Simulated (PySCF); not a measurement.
Compound: Ga(OEt2)Et3, C₁₀H₂₅GaO.
Geometry (PBE0-D3(BJ)/def2-SVP, Å), atoms numbered from 1 in this order:
```xyz
37
C10H25GaO angstrom
Ga     0.0268    0.3196   -1.0078
O      0.0005    0.4700    1.1665
C      1.1608    0.7051    1.9574
C      1.8513   -0.5744    2.3724
C     -1.2649    0.6084    1.7977
C     -1.5979   -0.5236    2.7425
H      0.8682    1.3098    2.8331
H      1.8368    1.3201    1.3448
H      1.2219   -1.1902    3.0297
H      2.1134   -1.1727    1.4885
H      2.7815   -0.3374    2.9108
H     -1.2993    1.5852    2.3136
H     -1.9932    0.6500    0.9755
H     -0.9265   -0.5479    3.6136
H     -2.6244   -0.3992    3.1192
H     -1.5360   -1.4917    2.2243
C      2.0020    0.3851   -1.3141
C      2.3345    0.0943   -2.7782
H      2.5202   -0.3448   -0.6680
H      2.3977    1.3779   -1.0352
H      3.4177    0.1280   -2.9889
H      1.9814   -0.9048   -3.0855
H      1.8571    0.8199   -3.4584
C     -1.0394    1.9509   -1.4613
C     -2.5158    1.7169   -1.7694
H     -0.5472    2.4199   -2.3328
H     -0.9264    2.6890   -0.6463
H     -3.0506    2.6413   -2.0504
H     -2.6501    1.0038   -2.5992
H     -3.0588    1.2882   -0.9095
C     -0.8727   -1.4589   -1.1438
C     -0.0822   -2.6216   -0.5541
H     -1.0653   -1.6402   -2.2175
H     -1.8771   -1.4015   -0.6868
H     -0.5889   -3.5959   -0.6700
H      0.9093   -2.7190   -1.0269
H      0.1014   -2.4831    0.5248
```

The closed-shell ground state was solved at several levels (PySCF, density fitting, gas phase). The calculation is non-relativistic and has no spin–orbit coupling, an omission that weighs most on gallium.

```tsv
level	basis functions	HOMO (eV)	LUMO (eV)	gap (eV)	dipole (D)
B3LYP/pcSseg-1 (pcSseg-2 on Ga)	375	-5.99	0.64	6.63	4.20
PBE/pcSseg-1 (pcSseg-2 on Ga)	375	-5.02	0.12	5.14	4.05
PBE0/def2-SVPD	461	-6.23	0.26	6.49	4.13
```

Question: Estimate the row for PBE0/pcSseg-1 (pcSseg-2 on Ga), a basis of 375 functions; the other rows only guide the guess.

Answer: HOMO -6.21 eV, LUMO 0.94 eV, gap 7.15 eV, dipole 4.17 D.

Question: Over all these levels, which gives the widest orbital gap and which the narrowest?

Answer: PBE0/pcSseg-1 (pcSseg-2 on Ga) (global hybrid, 25 % exact exchange) has the widest, 7.15 eV, and PBE/pcSseg-1 (pcSseg-2 on Ga) (GGA) the narrowest, 5.14 eV. The two share the basis. From the narrowest to the widest the HOMO moves by -1.19 eV and the LUMO by +0.82 eV.

Question: In the pcSseg-1 (pcSseg-2 on Ga) basis, how does the gap go with the fixed share of exact exchange?

Answer: PBE (0 %) 5.14 eV; B3LYP (20 %) 6.63 eV; PBE0 (25 %) 7.15 eV. Each rise in the share widens the gap here.

Question: How far do the dipole and the HOMO energy spread over the levels?

Answer: The dipole runs from 4.05 to 4.20 D (mean 4.14 D) and the HOMO from -6.23 to -5.02 eV.

One conformer stands for the species.

Wall-clock times with 37 atoms in the input: B3LYP/pcSseg-1 Ga:pcSseg-2 NMR shielding, 1.9 min; PBE/pcSseg-1 Ga:pcSseg-2 NMR shielding, 2.3 min; PBE0/pcSseg-1 Ga:pcSseg-2 NMR shielding, 3.1 min; TDDFT PBE0/def2-SVPD, 4 min. They ran on 2 threads of Intel Xeon Platinum 8375C. The times give a sense of scale, and aren't a controlled comparison. The hosts were shared, so the times are rough.
